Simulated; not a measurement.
Reaction (formal loss of a carbene): `C/C=C/Br` → `C=CBr` + `[CH2]` (triplet)

Gas-phase electronic energies from the program, PBE0-D4/def2-TZVP geometries. CBS: MP2 limit from def2 TZ/QZ plus the TZ coupled-cluster correction, frozen cores. This one scheme is used for every species. DFT in def2-TZVPP. Triplets are unrestricted, without spin–orbit coupling. For Br outer-core shells are correlated without core-valence functions, which leaves a few kJ/mol of doubt a bond. Scalar relativity is left out up to krypton.

| level | ΔE (kJ/mol) |
| --- | --- |
| r2SCAN | 424.2 |
| HF/def2-QZVPP | 301.0 |

Problem. What does CCSD(T)/CBS give? (Best estimate.)

Solution. The program gave: +446.7 kJ/mol. The listed levels differ from it by -22.5, -145.7 kJ/mol.

Largest T1 diagnostic among the species: 0.011.

The D4 term adds +8.6 kJ/mol with B3LYP and +4.7 kJ/mol with PBE0; it sums over pairs of atoms, weighted by their polarisabilities, and B3LYP, whose exchange is more repulsive, gets the larger term. In def2-TZVPP, CCSD(T) changes the Hartree–Fock value by +134.9 kJ/mol (the triples alone add +11.1 kJ/mol) and MP2 changes it by +149.1 kJ/mol.

B3LYP here is the variant with VWN-RPA as its local correlation; programs differ in this.

CCSD(T)/CBS has its own doubt, a few kJ/mol and more with outer-core shells, so smaller differences from it don't rank the levels.

Wall-clock times of runs on species here (3 to 9 atoms): PBE0-D4/def2-TZVPP single point (3 runs), 0.5 to 2.7 s each; PBE0-D4/def2-TZVP vibrational analysis (2 runs), 1.9 to 29 s each. They ran on 2 to 4 threads of AMD EPYC 7R13 or Arm Neoverse V2. The hosts were shared, so the times are rough. The program was a development build.
